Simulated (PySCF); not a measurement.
**SMILES N#[C][Ru+]1234(<-[C-]#[O+])(<-[C-]#[O+])<-[cH]5[cH]->1[cH]->2[cH-]->3[cH]->45, C8H5NO2Ru: shieldings with and without spin–orbit coupling**

Geometry (Å), atoms numbered from 1 in this order:
```xyz
17

Ru    0.103    0.038   -0.606
C     0.600   -0.892    1.376
C    -0.816   -0.857    1.250
C    -1.230    0.498    1.146
C    -0.054    1.320    1.232
C     1.069    0.467    1.374
H     1.211   -1.786    1.485
H    -1.468   -1.727    1.182
H    -2.256    0.848    1.048
H    -0.032    2.409    1.207
H     2.105    0.786    1.475
C     1.653   -0.277   -1.599
O     2.617   -0.472   -2.180
C    -0.503    1.272   -1.871
O    -0.884    2.046   -2.621
C    -0.796   -1.403   -1.647
N    -1.346   -2.270   -2.194
```

Level of theory for the GIAO shieldings: PBE0/pcSseg-1 (x2c-TZVPall-2c with s functions decontracted on Ru), gas phase, Gaussian nuclear model, PBE0-D3(BJ)/def2-SVP geometry (PySCF integrals, density fitting).

Equivalent atoms are averaged.

Isotropic shieldings, scalar-relativistic X2C:
```
           atoms  σ (ppm)
             Ru1      431
         O13/O15    -82.8
             N17   -115.2
  C2/C3/C4/C5/C6     92.0
         C12/C14    -38.6
             C16     56.2
H7/H8/H9/H10/H11    26.02
```

(1) Give the shieldings of the two-component calculation and the changes.

(2) How much does spin–orbit coupling lower the total energy, and what happens to the HOMO–LUMO gap?

Results:

(1) 
```csv
atoms,place against the nearest atom past Zn,spin change,"σ, full (ppm)"
Ru1,itself,+542,973
O13/O15,2 bonds away,+1.7,-81.1
N17,2 bonds away,+1.4,-113.9
C2/C3/C4/C5/C6,bonded,+1.1,93.1
C12/C14,bonded,+14.7,-24.0
C16,bonded,+21.2,77.4
H7/H8/H9/H10/H11,2 bonds away,-0.15,25.87
```

Spin change: spin–orbit X2C less spin-free X2C; at a heavy nucleus it also holds the spin-dependent field terms, which shield all compounds of the element alike (a few ppm at F already). Among H and C the largest spin change is at C16 (bonded): shielded by 21.2 ppm, so its chemical shift falls against a spin-free estimate.

(2) With screened-nuclear spin–orbit coupling the energy falls by 9.7 eV, nearly all of it in the cores of the heavy atoms; the gap goes from 5.95 to 5.93 eV.

Of two timed runs behind this (inputs of 17 atoms), the shorter took 3.5 min of wall time and the longer 12 min, on one thread of Arm Neoverse V1. The hosts were shared with other jobs.
